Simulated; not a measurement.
Consider the cleavage of the Si–B bond: `CB(Cl)B[SiH3]` + `N=C(N)O` → `N=C(N)O[SiH3]` + `BB(C)Cl`.

Calculated with an electronic-structure code (gas phase, PBE0-D4/def2-TZVP geometries, no zero-point term in ΔE). CCSD(T)/CBS adds triple-zeta CCSD(T) − MP2 to the extrapolated MP2 energy (def2 sets, frozen cores). Functionals use def2-TZVPP. Each species was taken in one conformer, which may not be the lowest.

```json
{"level": "B2PLYP", "ΔE (kJ/mol)": "-88.6"}
{"level": "CCSD/def2-TZVPP", "ΔE (kJ/mol)": "-87.0"}
```

Question: What does CCSD(T)/CBS give? (Best estimate.)

Answer: Computed: -85.4 kJ/mol. The listed levels differ from it by -3.2, -1.6 kJ/mol.

Largest T1 diagnostic among the species: 0.013.

In def2-TZVPP, CCSD(T) changes the Hartree–Fock value by +21.1 kJ/mol (the triples alone add +2.4 kJ/mol) and MP2 changes it by +14.0 kJ/mol. From PBE to PBE0 (25 % exact exchange), in def2-TZVPP and without D4, ΔE moves by −7.4 kJ/mol.

CCSD(T)/CBS has its own doubt, a few kJ/mol and more with outer-core shells, so smaller differences from it don't rank the levels.

Wall-clock times of runs on species here (8 to 12 atoms): PBE0-D4/def2-TZVPP single point (4 runs), 1.8 to 3.3 s each; PBE0-D4/def2-TZVP vibrational analysis (3 runs), 64 s to 2.2 min each. They ran on 2 to 4 threads of various Arm Neoverse and Intel Xeon processors. The hosts were shared, so the times are rough. The program was a development build.
